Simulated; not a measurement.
Species: hydrogen fluoride with 4 H2O, sum formula H9O4F (charge 0, singlet). 
Geometry from a B3LYP-D3(BJ)/def2-TZVP optimisation:
SMILES: F.O.O.O.O
```xyz
14

F      0.9727     1.3683    -1.4340
H     -0.0002     1.3593    -1.2700
O     -1.8006    -0.0199     1.3232
H     -1.1141    -0.7353     1.3400
H     -1.7328     0.4326     2.1693
O      2.0889    -0.8161    -0.3025
H      1.7377    -0.0358    -0.7789
H      2.9345    -0.5450     0.0671
O     -1.4388     1.2465    -0.9742
H     -1.6285     0.8231    -0.0925
H     -1.9799     2.0376    -1.0479
O      0.1688    -1.8392     1.3027
H     -0.0241    -2.7255     0.9824
H      0.9068    -1.4971     0.7425
```
Charge 0, spin multiplicity 1.

Quantity: vertical ionisation energy (to the doublet state of charge +1; each state is the SCF solution reached for its spin), in eV. Cores are frozen in the correlated levels unless marked. Open shells are spin-unrestricted. No spin-orbit coupling. No relativistic terms. Basis-set limits of correlation are two-point, X^-3; Hartree-Fock from the larger set. [CCSD(T)-MP2]/basis is that difference in the basis named.

RI-MP2/CBS(aug-cc-pVTZ,aug-cc-pVQZ)+[CCSD(T)-MP2]/aug-cc-pVTZ gives 12.43 eV.

Task: Another calculation gave 10.50 eV. Which level was it?
A. SVWN5/def2-TZVPD
B. CAM-B3LYP/def2-TZVPD
C. wB97M-V/def2-TZVPD
D. PBE/def2-TZVPD

Result: A, SVWN5/def2-TZVPD. The others give 11.91 (wB97M-V), 11.78 (CAM-B3LYP), 10.27 (PBE) eV.
